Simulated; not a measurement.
The uranium ion U+, 91 electrons, occupied as [Rn] 5f3 7s1 7p1 (not the ground configuration). Method: scalar-relativistic Kohn-Sham, LDA (Slater exchange, Perdew-Wang correlation), spin-polarised, spherical densities, finite nucleus; open shells are filled with parallel spins first (spin-orbit coupling, left out, can overturn this in heavy ions); Fermi nuclear charge, rms radius 5.8571 fm; computed with a radial shooting solver on a logarithmic mesh with Libxc functionals.

Local quantities along the radius. ELF = 1/(1 + alpha^2) is the electron localisation function; alpha = (tau - tau_W)/tau_unif compares the Pauli kinetic energy density with that of the uniform gas (summed over spins); 4 pi r^2 rho is in e/bohr; s = |grad rho|/(2 (3 pi^2)^(1/3) rho^(4/3)) is the reduced gradient. tau is taken from the large components.

r (bohr)    ELF    alpha  4 pi r^2 rho       s
0.00089   1.000  0.02011         18.85  0.9880
0.001226  0.999  0.02324         28.53  0.8509
0.001701  0.999  0.02826         42.51  0.7512
0.002343  0.999  0.03630         60.61  0.6879
0.003253  0.997  0.05085         83.15  0.6542
0.004479  0.994  0.07819         106.3  0.6498
0.006218  0.981   0.1386         125.5  0.6738
0.008563  0.927   0.2804         132.8  0.7183
0.01189   0.708   0.6419         126.4  0.7453
0.01637   0.391    1.247         117.0  0.6347
0.02254   0.373    1.296         126.2  0.3748
0.0313    0.637   0.7549         160.6  0.2849
0.0431    0.740   0.5929         180.7  0.3890
0.05983   0.498    1.004         156.3  0.4717
0.08239   0.377    1.285         145.9  0.2614
0.1144    0.677   0.6914         173.4  0.2548
0.1575    0.557   0.8920         140.0  0.4524
0.2187    0.340    1.394         106.9  0.2160
0.3011    0.702   0.6512         124.6  0.2503
0.418     0.519   0.9628         76.05  0.5327
0.5756    0.371    1.303         41.82  0.3523
0.7991    0.640   0.7496         32.81  0.4335
1.1       0.400    1.224         17.38  0.5699
1.528     0.537   0.9286         9.977  0.5587
2.104     0.500   0.9990         4.563  0.9398
2.92      0.179    2.143         1.392   1.226
4.022     0.499    1.001        0.6778   1.048
5.583     0.517   0.9667        0.2669   2.021
7.689     0.118    2.731       0.04154   5.299
10.67     0.003    18.66      0.001636   20.68

On this mesh the ELF has minima near r = 0.019, 0.070, 0.19, 0.49, 1.1, 2.9 bohr, which separate the shells, and maxima near 0.043 (0.74), 0.13 (0.70), 0.30 (0.70), 0.80 (0.64), 1.8 (0.60), 4.7 (0.60).

Timing: the calculation behind this took 0.44 s of wall time on one thread (processor not recorded).
